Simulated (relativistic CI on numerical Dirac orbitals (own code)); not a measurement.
## Electric-dipole transitions in Fm⁸⁰⁺

These numbers are calculated, not measured: Dirac-Coulomb-Breit CI, KLI orbitals optimised for each configuration, model QED, unscaled Slater integrals (own radial code, finite nucleus).

Configurations in the expansion (outside the closed core [Ne]): 3s2 3p6 3d2, 3s2 3p5 3d3, 3s 3p6 3d3, 3s2 3p6 3d 4s, 3s2 3p6 3d 4p, 3s2 3p6 3d 4d, 3s2 3p5 3d2 4s, 3s2 3p6 3d 4f, 3s2 3p5 3d2 4p, 3s2 3p6 4s2, 3s2 3p5 3d2 4d, 3p6 3d4, 3p5 3d5, 3p5 3d4 4s. Double excitations out of closed p, d and f shells are left out; levels of such configurations are missing from the list, as are those of other unlisted configurations, and high levels can miss mixing partners. These lack a partner that the ground configuration has and come out too high: 3s2 3p5 3d2 4p, 3s2 3p5 3d2 4d.

| λ vac (nm) | Lower | Upper | A (s⁻¹) | log gf | S velocity/length |
| --- | --- | --- | --- | --- | --- |
| 0.27382 | 3s2 3p6 3d2 3F_2 [1] | 3s2 3p5 3d2 4s 3G°_3 [171] | 1.49e+14 | 0.07 | 0.96 |
| 0.27396 | 3s2 3p6 3d2 3F_2 [1] | 3s2 3p5 3d2 4s 3F°_2 [170] | 1.30e+14 | -0.13 | 0.96 |
| 0.27409 | 3s2 3p6 3d2 3F_3 [3] | 3s2 3p5 3d2 4s 3G°_4 [191] | 1.18e+14 | 0.08 | 0.96 |
| 0.27455 | 3s2 3p6 3d2 1G_4 [5] | 3s2 3p5 3d2 4s 1H°_5 [199] | 1.11e+14 | 0.14 | 0.96 |
| 0.61084 | 3s2 3p6 3d2 3F_2 [1] | 3s2 3p5 3d3 3D°_1 [83] | 6.51e+13 | 0.04 | 0.89 |
| 0.61292 | 3s2 3p6 3d2 3F_3 [3] | 3s2 3p5 3d3 1G°_4 [92] | 1.51e+13 | -0.12 | 0.91 |
| 0.61476 | 3s2 3p6 3d2 3F_3 [3] | 3s2 3p5 3d3 3F°_3 [91] | 2.58e+13 | 0.01 | 0.90 |
| 0.61545 | 3s2 3p6 3d2 3P_2 [4] | 3s2 3p5 3d3 3S°_1 [94] | 5.58e+13 | -0.02 | 0.89 |
| 0.61550 | 3s2 3p6 3d2 1G_4 [5] | 3s2 3p5 3d3 1F°_3 [96] | 5.02e+13 | 0.30 | 0.89 |
| 0.61747 | 3s2 3p6 3d2 3P_1 [6] | 3s2 3p5 3d3 3D°_2 [95] | 4.01e+13 | 0.06 | 0.90 |
| 0.61774 | 3s2 3p6 3d2 3F_3 [3] | 3s2 3p5 3d3 3D°_2 [90] | 4.92e+13 | 0.15 | 0.89 |
| 0.61905 | 3s2 3p6 3d2 1G_4 [5] | 3s2 3p5 3d3 1G°_4 [92] | 5.79e+13 | 0.48 | 0.90 |
| 0.61953 | 3s2 3p6 3d2 3P_2 [4] | 3s2 3p5 3d3 3F°_3 [91] | 2.87e+13 | 0.06 | 0.90 |
| 0.61975 | 3s2 3p6 3d2 3F_4 [11] | 3s2 3p5 3d3 3D°_3 [111] | 3.32e+13 | 0.13 | 0.89 |
| 0.62145 | 3s2 3p6 3d2 3F_4 [11] | 3s2 3p5 3d3 3G°_5 [110] | 4.38e+13 | 0.45 | 0.91 |
| 0.62154 | 3s2 3p6 3d2 3F_4 [11] | 3s2 3p5 3d3 3F°_4 [109] | 4.41e+13 | 0.36 | 0.90 |
| 0.62820 | 3s2 3p6 3d2 3F_2 [1] | 3s2 3p5 3d3 3F°_2 [82] | 3.64e+13 | 0.03 | 0.90 |
| 0.64506 | 3s2 3p5 3d3 3H°_6 [17] | 3s 3p6 3d3 3G_5 [119] | 4.75e+13 | 0.51 | 0.96 |
| 0.64506 | 3s2 3p5 3d3 3I°_7 [40] | 3s 3p6 3d3 3H_6 [138] | 4.65e+13 | 0.58 | 0.96 |
| 0.64748 | 3s2 3p5 3d3 3G°_5 [20] | 3s 3p6 3d3 3G_4 [117] | 3.71e+13 | 0.32 | 0.96 |
| 0.64750 | 3s2 3p5 3d3 3F°_3 [9] | 3s 3p6 3d3 3D_2 [97] | 5.54e+13 | 0.24 | 0.96 |
| 0.64853 | 3s2 3p5 3d3 5G°_4 [15] | 3s 3p6 3d3 5F_3 [112] | 4.23e+13 | 0.27 | 0.96 |
| 1.5624 | 3s2 3p6 3d2 3F_3 [3] | 3s2 3p5 3d3 3F°_3 [62] | 3.15e+12 | -0.09 | 0.79 |
| 1.5676 | 3s2 3p6 3d2 1G_4 [5] | 3s2 3p5 3d3 1F°_3 [67] | 5.25e+12 | 0.13 | 0.76 |
| 1.5681 | 3s2 3p6 3d2 3F_4 [11] | 3s2 3p5 3d3 3D°_3 [79] | 5.51e+12 | 0.15 | 0.77 |
| 1.5767 | 3s2 3p6 3d2 3F_3 [3] | 3s2 3p5 3d3 3D°_2 [60] | 4.19e+12 | -0.11 | 0.77 |
| 1.5842 | 3s2 3p6 3d2 3F_2 [1] | 3s2 3p5 3d3 3F°_2 [33] | 4.45e+12 | -0.08 | 0.78 |
| 1.5896 | 3s2 3p6 3d2 1G_4 [5] | 3s2 3p5 3d3 1G°_4 [65] | 5.36e+12 | 0.26 | 0.78 |
| 1.5915 | 3s2 3p6 3d2 3F_2 [1] | 3s2 3p5 3d3 3G°_3 [31] | 4.30e+12 | 0.06 | 0.80 |
| 1.6088 | 3s2 3p6 3d2 3F_4 [11] | 3s2 3p5 3d3 3F°_4 [77] | 4.66e+12 | 0.21 | 0.77 |

Terms are leading LS components. Brackets give the number of a level in order of energy, since labels repeat. The list gives strong lines, with weight on those to low levels, among the lowest 200 of 1552 levels, so that lines to higher ones, which can be the strongest, are missing. Levels whose partners in the same complex of configurations lie outside the list can be far off, and so can their lines. Rates are taken at the computed energies, electric ones in the length gauge. A velocity-to-length ratio far from 1 marks an uncertain rate.

At this charge energies of transitions that change n are usually good to better than 1 %, and those within a shell (Δn = 0) to a few per cent.

LS names give the leading component of a level, which can be under half, so a name can repeat, a term be missing and a line seem to break the LS rules.

Run time: the run behind this needed 1.6 s on one thread of Arm Neoverse N1. The host was shared with other jobs.
